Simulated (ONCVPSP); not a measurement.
Pseudopotential generation for Es: ONCV, PBE, non-relativistic.

ONCVPSP 4.0.1 input, shortened (lines: element, Z, core and valence counts, functional; n l f; lmax; l rc ep ncon nbas qcut; lloc lpopt rc5 dvloc0; l nproj debl; icmod fcfact rcfact), PBE, non-relativistic:

```
  Es 99.00   13    5        4      upf
    1    0    2.00
    2    0    2.00
    2    1    6.00
    3    0    2.00
    3    1    6.00
    3    2   10.00
    4    0    2.00
    4    1    6.00
    4    2   10.00
    4    3   14.00
    5    0    2.00
    5    1    6.00
    5    2   10.00
    5    3   11.00
    6    0    2.00
    6    1    6.00
    6    2    1.00
    7    0    1.00
    3
    0    3.00    0.00    3    8    3.60
    1    2.60    0.00    4    8    4.80
    2    2.50    0.00    3    6    3.50
    3    0.90    0.00    3    7   13.80
    4    5    0.85    2.00
    0    2    3.10
    1    2    4.00
    2    3    2.50
    3    2    2.70
    3    3.00    1.35
```

**Question.** Does the generator finish with these settings?

**Answer.** Yes, a potential is produced and its reference levels are reproduced.

**Question.** Estimate the cutoffs (Ha) at which the residual kinetic energy of the hardest occupied pseudo-wave falls to 1 and 0.1 mHa per electron.

**Answer.** 87 Ha and 134 Ha.

**Question.** Does the potential have ghost states?

**Answer.** Ghosts flagged at negative energy: s at -513.4 eV, s at -4.1 eV, p at -230.0 eV; GHOST(+) flagged for d at 60.7 eV. A true bound ghost makes a file unfit for plane-wave use.

**Question.** Which valence shell sets the plane-wave cutoff?

**Answer.** 5f: 87 Ha for 1 mHa per electron, against 6 Ha for 6d.

Its largest configuration-test error is -5.3 meV (5f11 6s2 6p6 6d0 7s2). 2 of 4 tests not solved or not reliable.

Time and hardware: the ONCVPSP run behind this took 7.3 s on one thread (processor not recorded).
